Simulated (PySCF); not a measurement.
HoH3(H2O): one run

HoH3(H2O) (singlet in the valence; each metal's 4f electrons, 10 of them, lie in its core potential, out of spins and levels). PySCF 2.14.0, RKS PBE0, Ho lcecp-1-SVP with ECP56, H def2-SVP, O def2-SVP; non-relativistic Hamiltonian with scalar-relativistic core potentials where named; density fitting; no spin-orbit coupling. The geometry is an unrelaxed template.

```python
mol = gto.M(atom='''
Ho     0.00000     0.00000     0.00000
H      1.25570     1.25570     1.25570
H     -1.25570    -1.25570     1.25570
H      1.25570    -1.25570    -1.25570
O     -1.40580     1.40580    -1.40580
H     -1.74650     2.29100    -1.20200
H     -1.74650     1.20200    -2.29100''',
    basis={'Ho': 'lcecp-1-SVP', 'H': 'def2-SVP', 'O': 'def2-SVP'},
    ecp={'Ho': 'lcecp-1-SVP'},
    charge=0, spin=0)
mf = dft.RKS(mol, xc='PBE0')
mf.grids.atom_grid = (50, 194)  # f atoms: unpruned, at least (60, 302)
mf = mf.density_fit()  # fitting sets: Ho AutoAux, H def2-universal-JKFIT, O def2-universal-JKFIT
mf.conv_tol = 1e-08; mf.max_cycle = 55
mf.kernel(dm0)  # dm0: free metal ions and neutral atoms
```

Run from Python with OMP_NUM_THREADS=2; the lines above give its settings. Where DIIS fails, smearing, a level shift and second-order steps follow.
It took 2.4 s on 2 threads of Arm Neoverse V2, on a shared host, peak memory 0.45 GiB.

Question: Where do the frontier levels lie, over both spins?

Answer: HOMO -6.22 eV, LUMO -1.21 eV. The 4f levels lie in the core potential and are missing.

Question: What does the SCF print?

Answer: 
```
init E= -118.361423385885
cycle= 1 E= -114.500545597243  delta_E= 3.86  |g|= 2.12  |ddm|= 2.53
cycle= 2 E= -108.832901132385  delta_E= 5.67  |g|= 3.93  |ddm|= 5.88
cycle= 3 E= -115.608726083913  delta_E= -6.78  |g|= 0.482  |ddm|= 5.47
cycle= 4 E= -115.658966168486  delta_E= -0.0502  |g|= 0.185  |ddm|= 0.751
...
cycle= 9 E= -115.668941881491  delta_E= -8.73e-08  |g|= 5.67e-05  |ddm|= 0.00105
cycle= 10 E= -115.668941882776  delta_E= -1.29e-09  |g|= 7.68e-06  |ddm|= 9.81e-05
Extra cycle  E= -115.668941882797  delta_E= -2.09e-11  |g|= 6.73e-06  |ddm|= 2.46e-05
converged SCF energy = -115.668941882797
```

Question: What are the Mulliken charges and spins?

Answer: 
| atom | charge (e) | spin (e) |
| --- | --- | --- |
| Ho1 | 0.576 | 0.000 |
| H2 | -0.248 | 0.000 |
| H3 | -0.251 | 0.000 |
| H4 | -0.248 | 0.000 |
| O5 | -0.300 | 0.000 |
| H6 | 0.236 | 0.000 |
| H7 | 0.236 | 0.000 |
The spin of the 4f electrons in the core isn't counted.

An lcecp potential fixes the number of 4f electrons, so in runs with it no electron can move into or out of that shell.
